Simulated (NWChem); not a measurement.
|  | SMILES | formula | geometry optimised at |
|---|---|---|---|
| A | ClBr | BrCl | PBE0/def2-SVP |
| B | S[Si]Cl | SiHSCl, singlet | PBE0/def2-SVP |
| C | [Si@H](CN)(F)N | CH7FN2Si | B3LYP/6-31G* (spherical d) |
| D | [Cl][Ga]([Cl])[CH3] | CH3Cl2Ga | B3LYP/6-31G* (spherical d) |

Problem. Rank by dipole moment, lowest first, as NWChem gives it at PBE/def2-SVP. Flexible species stand in one conformer each, which need not be the lowest.

Solution. A (0.50 D), B (1.70 D), C (2.00 D), D (2.78 D)
